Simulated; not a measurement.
A structure relaxed at PBE-D4/def2-SVP, charge 0, singlet:

```xyz
27

Pd    0.118    0.370    0.572
C    -0.788    0.547    2.393
H    -1.789    1.009    2.246
H    -0.229    1.155    3.130
H    -0.918   -0.477    2.812
C     1.483    1.765    1.174
H     2.479    1.275    1.255
H     1.252    2.248    2.143
H     1.530    2.556    0.391
S     1.197   -0.004   -1.590
C     2.838    0.774   -1.678
C     0.285    1.062   -2.755
H     2.793    1.830   -1.349
H     3.236    0.698   -2.709
H     3.495    0.213   -0.986
H     0.302    2.114   -2.409
H     0.712    0.977   -3.774
H    -0.759    0.694   -2.758
S    -1.527   -1.225   -0.282
C    -3.009   -1.298    0.769
C    -0.811   -2.863    0.077
H    -2.731   -1.423    1.834
H    -3.669   -2.122    0.435
H    -3.533   -0.331    0.648
H    -0.590   -2.957    1.158
H    -1.498   -3.667   -0.255
H     0.134   -2.920   -0.496
```

Q: Give its formula, name or SMILES.

A: cis-PdMe2(SMe2)2 (C6H18PdS2).

Q: Summarise the bond lengths by kind (pairs closer than 1.2 times the sum of covalent radii, bridged metal pairs left out).

A: 4 × C–S 1.82 Å; 2 × C–Pd 2.04 Å; 2 × Pd–S 2.44 to 2.45 Å; 18 × C–H 1.11 Å. The metal has 4 neighbours: C 2.04 Å, C 2.04 Å, S 2.44 Å, S 2.45 Å.

In the def2 sets Pd takes a core potential; there is no spin–orbit coupling.

Run time: the PBE-D4/def2-SVP relaxation behind this (27 atoms in its input) took 89 s on 4 threads of Arm Neoverse V1. Launch command: `dft run in.yaml --threads 4 --pin off --events-out ev --progress --plain --max-ram 9574MiB`. The host was shared with other jobs. The program was a development build.
